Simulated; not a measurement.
The numbers below are computed, except where a source is named.
Problem. The mean radii <r> (bohr) of the occupied orbitals of an atom or ion are listed with their occupations. Code: a radial shooting solver on a logarithmic mesh with Libxc functionals. Model: Dirac Kohn-Sham, PBE, spin-unpolarised, spherical densities, point nucleus.

orbital  occ.      <r>
1s1/2       2  0.01044
2s1/2       2  0.04296
2p1/2       2  0.03382
2p3/2       4  0.04655
3s1/2       2   0.1134
3p1/2       2   0.1055
3p3/2       4   0.1282
3d3/2       4   0.1095
3d5/2       6   0.1158
4s1/2       2   0.2439
4p1/2       2   0.2403
4p3/2       4   0.2823
4d3/2       4   0.2742
4d5/2       6   0.2856
4f5/2       6   0.2655
4f7/2       8   0.2709
5s1/2       2   0.4868
5p1/2       2   0.4978
5p3/2       4   0.5825
5d3/2       4   0.6226
5d5/2       6   0.6492
6s1/2       2    1.025
6p1/2       2    1.112
5f5/2       6   0.7935
6p3/2       4    1.358
5f7/2       8   0.8141
6d3/2       4    1.840
7s1/2       1    2.505
6d5/2       1    1.959

Name the element and its charge. Open shells, if any, fill j = l - 1/2 first.

Solution. Z = 108, hassium, charge +2: Hs2+ in [Rn] 5f14 6d5 7s1. The 1s radius gives Z: for a bare nucleus <r> = (2 gamma + 1)/(2Z) with gamma = sqrt(1 - (Z/c)^2), 0.01033 bohr for Z = 108, and screening makes it slightly larger (0.01044 here). The occupations add up to 106, and the charge is Z minus that.

Run time: the run behind this took 0.3 s on one thread (processor not recorded).
